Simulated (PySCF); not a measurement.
A side-by-side comparison of computed properties.

First species: C₅H₅GaO₂.
Atom-mapped SMILES: `[CH:1]#[C:2][Ga@H-:3]1[O:4][CH:5]=[CH:6][CH:7]=[O+:8]1` (hydrogens: H9 on C1; H10 on Ga3; H11 on C5; H12 on C6; H13 on C7)

Structure used (PBE0-D3(BJ)/def2-SVP), in Å, numbered top down from 1:
```
atom  x, y, z in Å
C1     3.343   -0.321   -0.633
C2     2.370    0.126   -0.050
Ga3    0.850    0.849    0.877
O4    -0.405    1.416   -0.505
C5    -1.405    0.746   -0.891
C6    -1.864   -0.463   -0.359
C7    -1.266   -1.080    0.743
O8    -0.248   -0.682    1.377
H9     4.204   -0.713   -1.145
H10    0.856    1.886    2.030
H11   -1.970    1.184   -1.734
H12   -2.746   -0.926   -0.802
H13   -1.724   -2.012    1.122
```

Second species: C6H5NP2S.
Structure used (PBE0-D3(BJ)/def2-SVP), in Å, numbered top down from 1:
```xyz
15
C6H5NP2S angstrom
C     -3.0361    0.1511   -0.2453
S     -1.9821   -1.2725    0.0547
C     -0.3590   -0.6061    0.1658
C      0.6362   -1.5761    0.3841
P      2.3358   -1.3938    0.5641
C      2.5842    0.3359    0.4095
C      3.9367    0.7719    0.5216
N      5.0392    1.1279    0.6116
P      1.4121    1.6010    0.1350
C     -0.0947    0.7630    0.0478
H     -4.0533   -0.2553   -0.3293
H     -3.0115    0.8635    0.5922
H     -2.7811    0.6563   -1.1875
H      0.2968   -2.6168    0.4540
H     -0.9390    1.4363   -0.1229
```

Levels: CAM-B3LYP/def2-SVPD for dipole moment, HOMO energy, LUMO energy, HOMO–LUMO gap, static isotropic polarisability and electronic spatial extent ⟨r²⟩ about the centre of nuclear charge; TDDFT CAM-B3LYP/def2-SVPD for lowest singlet excitation; PBE0-D3(BJ)/def2-SVP for rotational constant A and rotational constant C. Geometries: PBE0-D3(BJ)/def2-SVP. All species are isolated and taken at one optimised geometry, non-relativistic unless stated; the electronic structure was computed with PySCF and density fitting.

The conformers computed, where there is a choice (atom-mapped SMILES and torsion angles):
- `[CH3:1][S:2][c:3]1[cH:4][p:5][c:6]([C:7]#[N:8])[p:9][cH:10]1`: C1–S2–C3–C4 -179°

Values for the first species:

```
Dipole moment                                                     : 3.26 D
HOMO energy                                                       : -8.82 eV
LUMO energy                                                       : -1.20 eV
HOMO–LUMO gap                                                     : 7.62 eV
Lowest singlet excitation                                         : 4.59 eV
Static isotropic polarisability                                   : 88.6 au
Electronic spatial extent ⟨r²⟩ about the centre of nuclear charge : 1200 bohr²
Rotational constant A                                             : 2.537 GHz
Rotational constant C                                             : 1.091 GHz
```

Question: Estimate the same properties for the second species, and the change in each.

Answer: 
| property | first | second | second less first |
| --- | --- | --- | --- |
| dipole moment | 3.26 D | 7.11 D | +3.85 D |
| HOMO energy | -8.82 eV | -8.20 eV | +0.62 eV |
| LUMO energy | -1.20 eV | -1.80 eV | -0.60 eV |
| HOMO–LUMO gap | 7.62 eV | 6.40 eV | -1.22 eV |
| lowest singlet excitation | 4.59 eV | 3.75 eV | -0.84 eV |
| static isotropic polarisability | 88.6 au | 153.6 au | +65.0 au |
| electronic spatial extent ⟨r²⟩ about the centre of nuclear charge | 1200 bohr² | 2580 bohr² | +1380 bohr² |
| rotational constant A | 2.537 GHz | 2.159 GHz | -0.378 GHz |
| rotational constant C | 1.091 GHz | 0.396 GHz | -0.695 GHz |

On the first: No computed singlet falls in the visible range (750 to 380 nm, 1.65 to 3.26 eV); S1 lies 1.33 eV above its blue end. The 6 singlets span 4.59 to 6.20 eV, and their oscillator strengths add up to 0.16. The calculation is non-relativistic and has no spin–orbit coupling, an omission that weighs most on gallium.

On the second: In wavenumbers S1 is 30200 cm⁻¹ (1 eV = 8065.54 cm⁻¹). The principal polarisabilities are 85.1, 144.3 and 231.4 au; their mean is the isotropic value.

Wall-clock times with 13 to 15 atoms in the input: PBE0-D3(BJ)/def2-SVP geometry optimisation (2 runs), 3.4 to 4.5 min each; TDDFT CAM-B3LYP/def2-SVPD (2 runs), 2.4 to 14 min each. They ran on one thread of Arm Neoverse N1 (where recorded). Each time covers all that its run computed. Some hosts were shared with other jobs.
